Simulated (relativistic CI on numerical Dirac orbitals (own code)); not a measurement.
Inner-shell lines of Es⁸²⁺

Method of calculation: Dirac-Coulomb-Breit CI, separate exchange-only KLI orbitals for each configuration, model QED, unscaled Slater integrals (own radial code, finite nucleus).

CI space (outside the closed core 1s2 2s2): 2p6 3s2 3p5, 2p5 3s2 3p5 3d, 2p5 3s2 3p5 4s, 2p5 3s2 3p5 4d, 2p5 3s 3p6 4d, 2p5 3s 3p6 4s, 2p6 3s 3p6. Levels of other configurations are missing.

The table holds the strongest lines. The upper levels have an inner-shell vacancy. Auger decay, open to those above the ionisation limit, is not computed, and radiative decays to configurations outside the model are missing too. Absolute energies can be off by a few tenths of a per cent, so close lines can change order. LS names give the leading component, which can be well under half, for lower levels too. Brackets number the levels in order of energy.

| λ (Å) | Upper | Lower | A (s⁻¹) | gA (s⁻¹) |
| --- | --- | --- | --- | --- |
| 0.738264 | 2p5 3s2 3p5 3d 2D_5/2 [24] | 2p6 3s2 3p5 2P°_3/2 [1] | 5.20e+15 | 3.12e+16 |
| 0.737238 | 2p5 3s2 3p5 3d 2P_3/2 [26] | 2p6 3s2 3p5 2P°_3/2 [1] | 7.43e+15 | 2.97e+16 |
| 0.73694 | 2p5 3s2 3p5 3d 2P_1/2 [44] | 2p6 3s2 3p5 2P°_1/2 [2] | 8.81e+15 | 1.76e+16 |
| 0.736651 | 2p5 3s2 3p5 3d 2D_3/2 [45] | 2p6 3s2 3p5 2P°_1/2 [2] | 8.70e+15 | 3.48e+16 |
| 0.736617 | 2p5 3s2 3p5 3d 2S_1/2 [28] | 2p6 3s2 3p5 2P°_3/2 [1] | 6.89e+15 | 1.38e+16 |
| 0.736179 | 2p5 3s2 3p5 3d 2D_5/2 [30] | 2p6 3s2 3p5 2P°_3/2 [1] | 2.98e+15 | 1.79e+16 |
| 0.570078 | 2p5 3s2 3p5 4d 2D_5/2 [70] | 2p6 3s2 3p5 2P°_3/2 [1] | 8.50e+14 | 5.10e+15 |
| 0.569128 | 2p5 3s 3p6 4d 2P°_1/2 [135] | 2p6 3s 3p6 2S_1/2 [3] | 2.82e+15 | 5.63e+15 |
| 0.568946 | 2p5 3s 3p6 4d 2P°_3/2 [136] | 2p6 3s 3p6 2S_1/2 [3] | 2.59e+15 | 1.04e+16 |
| 0.568844 | 2p5 3s2 3p5 4d 2D_5/2 [77] | 2p6 3s2 3p5 2P°_3/2 [1] | 1.17e+15 | 7.02e+15 |
| 0.568624 | 2p5 3s2 3p5 4d 2D_3/2 [117] | 2p6 3s2 3p5 2P°_1/2 [2] | 2.35e+15 | 9.40e+15 |
| 0.562303 | 2p5 3s2 3p5 3d 4P_1/2 [84] | 2p6 3s2 3p5 2P°_3/2 [1] | 5.99e+15 | 1.20e+16 |
| 0.562184 | 2p5 3s2 3p5 3d 2D_3/2 [126] | 2p6 3s2 3p5 2P°_1/2 [2] | 5.22e+15 | 2.09e+16 |
| 0.562102 | 2p5 3s2 3p5 3d 2D_5/2 [85] | 2p6 3s2 3p5 2P°_3/2 [1] | 6.34e+15 | 3.81e+16 |
| 0.561998 | 2p5 3s2 3p5 3d 2P_3/2 [86] | 2p6 3s2 3p5 2P°_3/2 [1] | 6.27e+15 | 2.51e+16 |
| 0.561325 | 2p5 3s2 3p5 3d 2P_1/2 [127] | 2p6 3s2 3p5 2P°_1/2 [2] | 6.43e+15 | 1.29e+16 |
| 0.455451 | 2p5 3s2 3p5 4d 2D_3/2 [167] | 2p6 3s2 3p5 2P°_1/2 [2] | 1.29e+15 | 5.17e+15 |
| 0.455289 | 2p5 3s2 3p5 4d 2D_5/2 [150] | 2p6 3s2 3p5 2P°_3/2 [1] | 2.00e+15 | 1.20e+16 |
| 0.455229 | 2p5 3s2 3p5 4d 2P_3/2 [151] | 2p6 3s2 3p5 2P°_3/2 [1] | 2.10e+15 | 8.39e+15 |
| 0.455173 | 2p5 3s 3p6 4d 2P°_3/2 [177] | 2p6 3s 3p6 2S_1/2 [3] | 2.12e+15 | 8.48e+15 |

The run behind this needed 0.37 s of wall time on one thread (processor not recorded).
